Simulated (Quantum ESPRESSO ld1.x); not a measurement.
All-electron atom: Pa LXXIV in [Ar]. All-electron calculation, scalar-relativistic Kohn-Sham, PBE, spin-unpolarised, spherical densities, point nucleus. Program: ld1.x of Quantum ESPRESSO 7.5.

Normalised radial functions P(r) = r R(r), r in bohr:

r              1s       2s      2p
0.0009426  2.8563   1.1070  0.0348
0.001046   3.0583   1.1828  0.0411
0.00117    3.2881   1.2683  0.0492
0.001298   3.5127   1.3512  0.0581
0.00144    3.7479   1.4372  0.0686
0.001611   4.0125   1.5327  0.0820
0.001788   4.2679   1.6235  0.0968
0.001999   4.5522   1.7228  0.1157
0.002219   4.8233   1.8153  0.1365
0.002462   5.0995   1.9071  0.1609
0.002754   5.4001   2.0033  0.1920
0.003055   5.6791   2.0885  0.2260
0.00339    5.9547   2.1675  0.2659
0.003792   6.2432   2.2429  0.3164
0.004208   6.4986   2.3010  0.3713
0.004706   6.7542   2.3469  0.4405
0.005222   6.9672   2.3702  0.5154
0.005794   7.1504   2.3707  0.6019
0.006481   7.3066   2.3406  0.7095
0.007191   7.4059   2.2793  0.8246
0.008044   7.4556   2.1717  0.9662
0.008925   7.4414   2.0280  1.1157
0.009904   7.3629   1.8377  1.2835
0.01108    7.2010   1.5759  1.4855
0.01229    6.9755   1.2772  1.6929
0.01364    6.6768   0.9235  1.9190
0.01525    6.2755   0.4818  2.1816
0.01693    5.8343   0.0188  2.4401
0.01893    5.2955  -0.5292  2.7295
0.02101    4.7487  -1.0731  3.0022
0.02331    4.1727  -1.6362  3.2707
0.02607    3.5396  -2.2437  3.5443
0.02893    2.9599  -2.7856  3.7720
0.0321     2.4069  -3.2815  3.9616
0.03591    1.8606  -3.7348  4.1082
0.03984    1.4135  -4.0546  4.1775
0.04456    1.0071  -4.2653  4.1674
0.04945    0.7032  -4.3207  4.0712
0.05487    0.4682  -4.2349  3.8886
0.06137    0.2848  -3.9897  3.5988
0.06809    0.1689  -3.6374  3.2538
0.07616    0.0894  -3.1555  2.8197
0.08451    0.0459  -2.6503  2.3822
0.09377    0.0218  -2.1297  1.9374
0.1049     0.0088  -1.5945  1.4793
0.1164     0.0034  -1.1536  1.0967
0.1291     0.0012  -0.7875  0.7717
0.1444     0.0003  -0.4859  0.4953
0.1603     0.0001  -0.2884  0.3068
0.1793     0.0000  -0.1506  0.1691
0.1989     0.0000  -0.0753  0.0895
0.2207     0.0000  -0.0342  0.0433
0.2469     0.0000  -0.0130  0.0178
0.2739     0.0000  -0.0047  0.0069
0.304      0.0000  -0.0015  0.0024
0.34       0.0000  -0.0004  0.0007
0.3772     0.0000  -0.0001  0.0002
0.422      0.0000  0.0000  0.0000
0.4682     0.0000  0.0000  0.0000

1s: eigenvalue -119329 eV, 0 radial nodes, <r> = 0.0139 bohr, 90 % of the charge inside 0.0256 bohr. 2s: eigenvalue -27162 eV, 1 radial node at r = 0.0170 bohr, <r> = 0.0578 bohr, 90 % of the charge inside 0.0901 bohr. 2p: eigenvalue -23673 eV, 0 radial nodes, <r> = 0.0536 bohr, 90 % of the charge inside 0.0874 bohr.

The run behind this needed 0.66 s (wall time) on one thread (processor not recorded).
